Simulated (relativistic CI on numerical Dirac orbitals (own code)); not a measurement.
**Forbidden transitions in Cn⁴¹⁺**

Method of calculation: Dirac-Coulomb-Breit CI, orbitals from a KLI potential per configuration, model QED, unscaled Slater integrals (own radial code, finite nucleus).

Configuration list (outside the closed core [Kr] 4d10 4f14): 5s2 5p6 5d3, 5s2 5p6 5d2 5f, 5s2 5p5 5d4, 5s2 5p6 5d2 5g, 5s2 5p6 5d2 6s, 5s2 5p5 5d3 5f, 5s 5p6 5d4, 5s2 5p6 5d 5f 6s, 5s2 5p6 5d2 6p, 5s2 5p5 5d3 5g, 5s 5p6 5d3 5f, 5s2 5p6 5d 5f 5g, 5s2 5p6 5d 6s 6p, 5s2 5p6 5d2 6d, 5s 5p6 5d3 5g, 5s2 5p6 5d2 7s, 5s2 5p6 5d2 6g, 5s 5p6 5d3 6s, 5s2 5p6 5d2 7d, 5s2 5p6 5d2 8s, 5s2 5p6 5d2 8d, 5s2 5p6 5d 5f2, 5s2 5p6 5f3, 5s2 5p6 5f2 5g, 5s2 5p6 5f2 6s, 5s2 5p5 5d 5f3, 5s2 5p6 5d 6s2, 5s2 5p6 5f 6s2, 5s2 5p6 5g 6s2, 5s2 5p5 5d 5f 6s2, 5s2 5p6 5d 6p2, 5s2 5p6 5f 6p2, 5s2 5p6 5g 6p2, 5s2 5p6 6s 6p2, 5s2 5p5 5d 5f 6p2. Double excitations out of closed p, d and f shells are left out; levels of such configurations are missing from the list, as are those of other unlisted configurations, and high levels can miss mixing partners. These lack a partner that the ground configuration has and come out too high: 5s2 5p6 5d2 6p, 5s2 5p5 5d3 5g, 5s 5p6 5d3 5f, 5s2 5p6 5d2 6d, 5s 5p6 5d3 5g.

```csv
λ vac (nm),Lower,Upper,Type,A (s⁻¹),gf,Branching (%)
3.6645,5s2 5p6 5d3 2D_3/2 [1],5s2 5p6 5d2 6s 4P_1/2 [190],E2,2.04e+08,8.22e-05,27.5
3.7234,5s2 5p6 5d3 4F_5/2 [2],5s2 5p6 5d2 6s 4F_7/2 [221],E2,1.51e+08,2.51e-04,21.8
3.7396,5s2 5p6 5d3 2D_3/2 [1],5s2 5p6 5d2 6s 2F_5/2 [184],E2,2.44e+08,3.07e-04,34.4
3.7434,5s2 5p6 5d3 4P_3/2 [3],5s2 5p6 5d2 6s 4F_7/2 [221],E2,6.15e+07,1.03e-04,8.9
3.7536,5s2 5p6 5d3 2D_3/2 [1],5s2 5p6 5d2 6s 4F_3/2 [182],E2,8.50e+07,7.18e-05,17.5
3.7558,5s2 5p6 5d3 2H_9/2 [4],5s2 5p6 5d2 6s 4F_5/2 [222],E2,1.31e+08,1.66e-04,19.0
3.7638,5s2 5p6 5d3 2H_9/2 [4],5s2 5p6 5d2 6s 4F_7/2 [221],E2,2.98e+07,5.07e-05,4.3
3.7652,5s2 5p6 5d3 2G_7/2 [5],5s2 5p6 5d2 6s 4F_7/2 [221],E2,4.21e+07,7.16e-05,6.1
4.1190,5s2 5p6 5d3 4F_5/2 [2],5s2 5p6 5d2 6s 4P_1/2 [190],E2,4.79e+07,2.44e-05,6.5
4.2143,5s2 5p6 5d3 4F_5/2 [2],5s2 5p6 5d2 6s 2F_5/2 [184],E2,4.22e+07,6.74e-05,5.9
4.2276,5s2 5p6 5d3 4F_7/2 [8],5s2 5p6 5d2 6s 4F_5/2 [222],E2,1.58e+08,2.54e-04,22.9
4.2320,5s2 5p6 5d3 4F_5/2 [2],5s2 5p6 5d2 6s 4F_3/2 [182],E2,1.07e+08,1.14e-04,21.9
4.2378,5s2 5p6 5d3 4F_7/2 [8],5s2 5p6 5d2 6s 4F_7/2 [221],E2,6.96e+07,1.50e-04,10.0
4.2399,5s2 5p6 5d3 4P_3/2 [3],5s2 5p6 5d2 6s 2F_5/2 [184],E2,1.51e+07,2.45e-05,2.1
4.2579,5s2 5p6 5d3 4P_3/2 [3],5s2 5p6 5d2 6s 4F_3/2 [182],E2,9.52e+07,1.03e-04,19.5
4.2646,5s2 5p6 5d3 4F_9/2 [9],5s2 5p6 5d2 6s 4F_7/2 [221],E2,9.12e+07,1.99e-04,13.2
4.2661,5s2 5p6 5d3 2H_9/2 [4],5s2 5p6 5d2 6s 2F_5/2 [184],E2,1.88e+08,3.08e-04,26.5
4.2680,5s2 5p6 5d3 2G_7/2 [5],5s2 5p6 5d2 6s 2F_5/2 [184],E2,9.92e+07,1.63e-04,14.0
4.2755,5s2 5p6 5d3 4P_3/2 [10],5s2 5p6 5d2 6s 4F_5/2 [222],E2,7.83e+07,1.29e-04,11.3
4.2862,5s2 5p6 5d3 2G_7/2 [5],5s2 5p6 5d2 6s 4F_3/2 [182],E2,7.26e+07,8.00e-05,14.9
4.2864,5s2 5p6 5d3 4P_1/2 [6],5s2 5p6 5d2 6s 4F_3/2 [182],E2,5.17e+07,5.69e-05,10.6
4.2876,5s2 5p6 5d3 2D_5/2 [7],5s2 5p6 5d2 6s 4P_1/2 [190],E2,2.93e+08,1.61e-04,39.4
4.3119,5s2 5p6 5d3 2H_11/2 [13],5s2 5p6 5d2 6s 4F_7/2 [221],E2,4.00e+07,8.91e-05,5.8
24.615,5s2 5p6 5d3 4F_7/2 [8],5s2 5p6 5d3 2D_5/2 [19],M1,2.05e+05,1.12e-05,14.9
26.330,5s2 5p6 5d3 4P_3/2 [10],5s2 5p6 5d3 2D_5/2 [19],M1,3.85e+05,2.40e-05,27.9
26.915,5s2 5p6 5d3 4P_5/2 [12],5s2 5p6 5d3 2D_5/2 [19],M1,3.62e+05,2.36e-05,26.2
27.815,5s2 5p6 5d3 2G_7/2 [5],5s2 5p6 5d3 2D_5/2 [15],M1,1.74e+05,1.21e-05,46.4
27.851,5s2 5p6 5d3 2G_7/2 [5],5s2 5p6 5d3 2F_7/2 [14],M1,1.28e+05,1.19e-05,42.9
28.371,5s2 5p6 5d3 4F_5/2 [2],5s2 5p6 5d3 4P_3/2 [10],M1,2.84e+05,1.37e-05,25.3
28.382,5s2 5p6 5d3 2D_5/2 [7],5s2 5p6 5d3 2D_3/2 [16],M1,3.57e+05,1.72e-05,66.4
28.577,5s2 5p6 5d3 4P_3/2 [10],5s2 5p6 5d3 2P_3/2 [18],M1,4.48e+05,2.19e-05,36.8
28.870,5s2 5p6 5d3 4P_3/2 [3],5s2 5p6 5d3 4P_5/2 [12],M1,4.01e+05,3.01e-05,61.7
29.267,5s2 5p6 5d3 4P_5/2 [12],5s2 5p6 5d3 2P_3/2 [18],M1,3.80e+05,1.95e-05,31.3
29.300,5s2 5p6 5d3 4F_7/2 [8],5s2 5p6 5d3 2G_9/2 [17],M1,6.46e+05,8.31e-05,55.4
29.574,5s2 5p6 5d3 4P_3/2 [3],5s2 5p6 5d3 4P_3/2 [10],M1,6.81e+05,3.57e-05,60.6
29.610,5s2 5p6 5d3 2H_9/2 [4],5s2 5p6 5d3 2H_11/2 [13],M1,2.31e+05,3.64e-05,99.2
30.239,5s2 5p6 5d3 4P_1/2 [6],5s2 5p6 5d3 2P_1/2 [11],M1,7.11e+05,1.95e-05,92.8
30.633,5s2 5p6 5d3 4F_9/2 [9],5s2 5p6 5d3 2G_9/2 [17],M1,4.60e+05,6.47e-05,39.5
30.674,5s2 5p6 5d3 4F_5/2 [2],5s2 5p6 5d3 4F_7/2 [8],M1,8.26e+05,9.32e-05,80.7
31.695,5s2 5p6 5d3 2D_3/2 [1],5s2 5p6 5d3 4P_3/2 [3],M1,4.62e+05,2.78e-05,99.8
32.048,5s2 5p6 5d3 2H_9/2 [4],5s2 5p6 5d3 4F_9/2 [9],M1,3.83e+05,5.90e-05,63.4
32.154,5s2 5p6 5d3 2G_7/2 [5],5s2 5p6 5d3 4F_9/2 [9],M1,2.19e+05,3.39e-05,36.2
33.205,5s2 5p6 5d3 2D_3/2 [1],5s2 5p6 5d3 4F_5/2 [2],M1,5.95e+05,5.90e-05,100.0
33.768,5s2 5p6 5d3 2G_7/2 [5],5s2 5p6 5d3 4F_7/2 [8],M1,1.94e+05,2.65e-05,18.9
34.018,5s2 5p6 5d3 2D_5/2 [7],5s2 5p6 5d3 2D_5/2 [15],M1,1.80e+05,1.87e-05,47.8
```

Terms are leading LS components. Brackets give the number of a level in order of energy, since labels repeat. The list gives strong lines, with weight on those to low levels, among the lowest 400 of 8920 levels, so that lines to higher ones, which can be the strongest, are missing. Levels whose partners in the same complex of configurations lie outside the list can be far off, and so can their lines. Rates are taken at the computed energies, electric ones in the length gauge.

At this charge energies of transitions that change n are usually good to better than 1 %, and those within a shell (Δn = 0) to a few per cent.

LS names give the leading component of a level, which can be under half, so a name can repeat, a term be missing and a line seem to break the LS rules.

The calculation behind this took 15 s of wall time on one thread of Intel Xeon Platinum 8488C (Sapphire Rapids). The host was shared, so the time is rough.
